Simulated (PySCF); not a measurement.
## Diatomics of Rb with the sixth-period p block

CCSD(T) with double-zeta basis sets in PySCF, for the lowest determinant that a PBE0 search found; no spin–orbit coupling. De refers to high-spin ground-configuration atoms.

```
 M     basis  reference, frozen orbitals  state (unpaired electrons)  Re (Å)  ωe (cm⁻¹)  De (eV)
Pb  def2-SVP                      UHF, 4         quartet (σ ↑, π ↑↑)   3.521       88.6     1.05
Bi  def2-SVP                     ROHF, 4              triplet (π ↑↑)   3.606       89.9     0.59
At  def2-SVP                      RHF, 4      singlet (closed shell)   3.351        120     2.87
```

The shortest bond is that of RbAt (3.351 Å), the longest that of RbBi (3.606 Å). RbAt is bound most strongly (2.87 eV) and RbBi least (0.59 eV).

The state changes along the series, so neighbouring rows are not always alike in their bonding.

Correlated steps freeze 4 core orbitals. UHF and ROHF references stand side by side, which adds small steps between rows. Correlated levels converge slowly with the basis: in double zeta they bind strong bonds too weakly, by up to about 1 eV, and carry superposition errors of some tenths. Spin–orbit coupling is left out, which matters for elements this heavy, above all for dissociation energies. Where the molecule has an RHF reference, its open-shell atoms are computed with UHF. States were picked by a PBE0 search and need not be the measured ground states.
